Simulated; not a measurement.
The numbers below are computed, except where a source is named.
Problem. All-electron atom: Bk IX in [Hg] 5f6 6p3. Level of theory: non-relativistic Kohn-Sham, PBE, spin-polarised, spherical densities, point nucleus; open shells are filled with parallel spins first (spin-orbit coupling, left out, can overturn this in heavy ions); relativity is left out, which matters for an element this heavy (a radial shooting solver on a logarithmic mesh with Libxc functionals). Some entries of the table are withheld. Estimate them.

orbital  occ.  eigenvalue (hartree)  <1/r> (bohr^-1)  <r> (bohr)
1s up       1             -4125.088            96.44     0.01558
1s down     1             -4125.082            96.44     0.01558
2s up       1             -726.6802            22.92     0.06509
2s down     1             -726.6741            22.92     0.06509
2p up       3             -704.4865            22.97     0.05485
2p down     3             -704.4797            22.97     0.05485
3s up       1             -189.4614            9.069      0.1614
3s down     1             -189.4110            9.069      0.1614
3p up       3             -178.4777            9.037      0.1528
3p down     3             -178.4302            9.038      0.1528
3d up       5             -157.9528            8.994      0.1321
3d down     5             -157.9170            8.995      0.1321
4s up       1             -52.18978            4.152      0.3410
4s down     1             -52.16640            4.153      0.3410
4p up       3             -47.02293            4.079      0.3395
4p down     3             -46.99778            4.080      0.3394
4d up       5             -37.36401            3.937      0.3337
4d down     5             -37.33471            3.938      0.3335
4f up       7             -23.90999            3.721      0.3164
4f down     7             -23.86736            3.722      0.3163
5s up       1             -14.67971            1.967      0.6913
5s down     1             -14.51168            1.974      0.6894
5p up       3             -12.60047            1.881      0.7161
5p down     3             -12.42589            1.889      0.7137
5d up       5              -8.91528            1.693         (1)
5d down     5              -8.72604            1.702         (2)
6s up       1              -5.09045           0.9216       1.412
6s down     1              -4.86079           0.9127       1.425
5f up       6              -4.52992              (3)      0.9775
6p up       3              -4.39510           0.8563       1.512
5f down     0              -4.31324              (4)      0.9729
6p down     0              -4.17829           0.8428       1.534

Solution. 
(1) 5d up <r> (bohr): 0.7801
(2) 5d down <r> (bohr): 0.7764
(3) 5f up <1/r> (bohr^-1): 1.316
(4) 5f down <1/r> (bohr^-1): 1.325

The calculation behind this took 0.27 s of wall time on one thread (processor not recorded).
